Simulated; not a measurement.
Reaction (cleavage of the B–Sn bond): `[BH2][SnH]([CH3])[SiH3]` + `O[SiH]([SiH3])Cl` → `BO[SiH]([SiH3])Cl` + `[CH3][SnH2][SiH3]`

Calculated with an electronic-structure code (gas phase, PBE0-D4/def2-TZVP geometries, no zero-point term in ΔE). CCSD(T)/CBS adds triple-zeta CCSD(T) − MP2 to the extrapolated MP2 energy (def2 sets, frozen cores). Elements past krypton have def2 core potentials. For Sn outer-core shells are correlated without core-valence functions, which leaves a few kJ/mol of doubt a bond. One conformer a species, not always the lowest.

| species | CCSD/CBS(def2) energy (Eh) |
| --- | --- |
| `[BH2][SnH]([CH3])[SiH3]` | -571.29772 |
| `O[SiH]([SiH3])Cl` | -1116.18238 |
| `BO[SiH]([SiH3])Cl` | -1141.60040 |
| `[CH3][SnH2][SiH3]` | -545.93360 |

(1) Work out ΔE.

Largest T1 diagnostic among the species: 0.013.

## Answers

(1) ΔE = (-1141.60040) + (-545.93360) − (-571.29772) − (-1116.18238) = -0.05390 Eh = -141.5 kJ/mol. CCSD(T)/CBS gives -140.8 kJ/mol.

In def2-TZVPP, CCSD(T) changes the Hartree–Fock value by +14.4 kJ/mol (the triples alone add +0.7 kJ/mol) and MP2 changes it by +15.1 kJ/mol.

Wall-clock times of runs on species here (9 to 13 atoms): PBE0-D4/def2-TZVPP single point (4 runs), 2.7 to 6 s each; PBE0-D4/def2-TZVP vibrational analysis (2 runs), 2 to 3.2 min each. They ran on 2 to 4 threads of Arm Neoverse V1 or Intel Xeon Platinum 8559C (where recorded). Some hosts were shared with other jobs. The program was a development build.
